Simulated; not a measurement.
Reactions of `SC[SiH2][SeH]`.

Calculated with an electronic-structure code (gas phase, PBE0-D4/def2-TZVP geometries, no zero-point term in ΔE). CBS: MP2 limit from def2 TZ/QZ plus the TZ coupled-cluster correction, frozen cores. This one scheme is used for every species. For Se outer-core shells are correlated without core-valence functions, which leaves a few kJ/mol of doubt a bond. Scalar relativity is left out up to krypton. Each species was taken in one conformer, which may not be the lowest.

Question: Order these by ΔE at CCSD(T)/CBS, lowest first. (Best estimate.)
A. `SC[SiH2][SeH]` → `C[SiH](S)[SeH]`
B. `SC[SiH2][SeH]` + H₂O → `OC[SiH2][SeH]` + H₂S
C. `SC[SiH2][SeH]` + H–F → `F[SiH2]CS` + H₂Se
D. `SC[SiH2][SeH]` + H₂ → `[SiH3]CS` + H₂Se
E. `SC[SiH2][SeH]` + CH₃OH → `CO[SiH2]CS` + H₂Se
F. `SC[SiH2][SeH]` + `NBO` → `NB(O)[SeH]` + `[SiH3]CS`
G. `SC[SiH2][SeH]` + H₂ → `[SiH3][SeH]` + CH₃SH

Answer: A (-30.3 kcal/mol), C (-16.9 kcal/mol), E (-8.1 kcal/mol), G (-5.0 kcal/mol), F (+5.4 kcal/mol), D (+10.5 kcal/mol), B (+14.3 kcal/mol).

Largest T1 diagnostic: 0.012, for `NBO`.

Wall times of runs on species here (2 to 13 atoms): PBE0-D4/def2-TZVP relaxation (16 runs), 0.15 to 41 s each; PBE0-D4/def2-TZVP vibrational analysis (15 runs), 0.15 s to 4.2 min each. They ran on 2 to 4 threads of various AMD EPYC, Arm Neoverse and Intel Xeon processors (where recorded). Some hosts were shared, and the program was a development build.
